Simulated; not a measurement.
Isolated molecules relaxed with PBE0-D4/def2-TZVP; ΔE leaves out vibrations. CCSD(T)/CBS is the MP2 limit (def2-TZVPP, def2-QZVPP) plus CCSD(T) − MP2 in def2-TZVPP, frozen cores. This one scheme is used for every species. DFT in def2-TZVPP. One conformer a species, not always the lowest.

Consider the substitution at a C–C bond: `CCCCC#N` + `C=CC(=O)O` → `C=CC(=O)OCCCC` + `C#N`.

```tsv
level	ΔE (kJ/mol)
ωB97X-V	66.7
SCS-MP2/def2-QZVPP	69.0
```

**Question.** What does CCSD(T)/CBS give? (Best estimate.)

**Answer.** The program gave: +66.3 kJ/mol. The listed levels differ from it by 0.4, 2.7 kJ/mol.

Largest T1 diagnostic among the species: 0.015.

Leaving LDA and LC-ωPBE aside and taking each functional with its dispersion term where it has one, the values, not all of them listed here, spread over 12.8 kJ/mol, from BLYP-D4 to HSE06-D4. LDA lies −4.5 kJ/mol from PBE without D4. At CCSD(T), def2-SVP lies −9.2 kJ/mol from the extrapolated value and def2-TZVPP −2.4 kJ/mol. From r2SCAN to r2SCAN0 (25 % exact exchange), in def2-TZVPP and without D4, ΔE moves by +3.5 kJ/mol.

CCSD(T)/CBS has its own doubt, a few kJ/mol and more with outer-core shells, so smaller differences from it don't rank the levels.

Wall times of runs on species here: PBE0-D4/def2-TZVP vibrational analysis (3 runs), 3.6 s to 1.8 min each. They ran on 2 to 4 threads of AMD EPYC 7R13 or AMD EPYC 9R45 (where recorded), plus one NVIDIA H100 GPU for one of the runs. Some shared hosts and GPUs; development build.
